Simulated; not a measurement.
All-electron atom: Rg I in [Rn] 5f14 6d10 7s1 (a chosen configuration; the ground configuration is not known).

Calculated with a radial shooting solver on a logarithmic mesh with Libxc functionals: scalar-relativistic Kohn-Sham, LDA (Slater exchange, VWN5 correlation), spin-polarised, spherical densities, finite nucleus; open shells are filled with parallel spins first (spin-orbit coupling, left out, can overturn this in heavy ions); Fermi nuclear charge, rms radius 6.05 fm (estimated from 0.836 A^(1/3) + 0.57 fm).

Energy parts (Ry):
| part | energy |
|---|---|
| total | -91519.2066 |
| kinetic | 120095.3567 |
| electron-nucleus | -243057.9139 |
| Hartree | 32742.7626 |
| exchange-correlation | -1299.4121 |

Orbitals (lengths in bohr, moments of r in powers of bohr):
orbital,occ.,eigenvalue (Ry),<1/r>,<r^2>,<r>
1s up,1,-13769.64,182.5,0.0001454,0.009989
1s down,1,-13769.64,182.5,0.0001454,0.009989
2s up,1,-2790.006,43.11,0.002116,0.04193
2s down,1,-2790.005,43.11,0.002116,0.04193
2p up,3,-2111.401,30.98,0.002182,0.04206
2p down,3,-2111.400,30.98,0.002182,0.04206
3s up,1,-745.3080,15.40,0.01376,0.1094
3s down,1,-745.3074,15.40,0.01376,0.1094
3p up,3,-564.0272,12.12,0.01640,0.1187
3p down,3,-564.0266,12.12,0.01640,0.1187
3d up,5,-451.5328,10.92,0.01400,0.1095
3d down,5,-451.5323,10.92,0.01400,0.1095
4s up,1,-211.1823,6.738,0.06151,0.2334
4s down,1,-211.1816,6.738,0.06151,0.2334
4p up,3,-152.4950,5.499,0.07754,0.2613
4p down,3,-152.4941,5.499,0.07754,0.2613
4d up,5,-109.7110,4.922,0.08364,0.2699
4d down,5,-109.7101,4.922,0.08364,0.2699
4f up,7,-69.64631,4.565,0.07580,0.2564
4f down,7,-69.64550,4.565,0.07580,0.2564
5s up,1,-53.87204,3.193,0.2378,0.4611
5s down,1,-53.87088,3.193,0.2378,0.4611
5p up,3,-34.33808,2.616,0.3188,0.5330
5p down,3,-34.33664,2.616,0.3188,0.5330
5d up,5,-18.83362,2.229,0.4115,0.6028
5d down,5,-18.83175,2.229,0.4115,0.6028
5f up,7,-4.65302,1.779,0.6219,0.7303
5f down,7,-4.65058,1.780,0.6216,0.7301
6s up,1,-9.28678,1.437,1.006,0.9503
6s down,1,-9.28379,1.437,1.006,0.9501
6p up,3,-4.15240,1.098,1.611,1.198
6p down,3,-4.14538,1.099,1.606,1.197
6d up,5,-0.49733,0.7015,4.125,1.865
6d down,5,-0.47265,0.7060,4.084,1.855
7s up,1,-0.65031,0.4947,7.473,2.564
7s down,0,-0.61300,0.4941,7.545,2.573

The highest occupied level is 6d down at -6.431 eV. The configuration is held as typed, so some empty levels lie below it. The electron density at the nucleus is 3.678e+07 e/bohr^3 (large components only). The spin density at the nucleus is 1422 e/bohr^3 (1s 4, 2s 1, 3s 0, 4s -0, 5s -0, 6s -2, 7s 1418). Summed over all electrons, <r^2> = 78.15 bohr^2, which gives a Langevin (diamagnetic) susceptibility term of -61.9 x 10^-6 cm^3/mol.

The calculation behind this needed 0.38 s on one thread (processor not recorded).
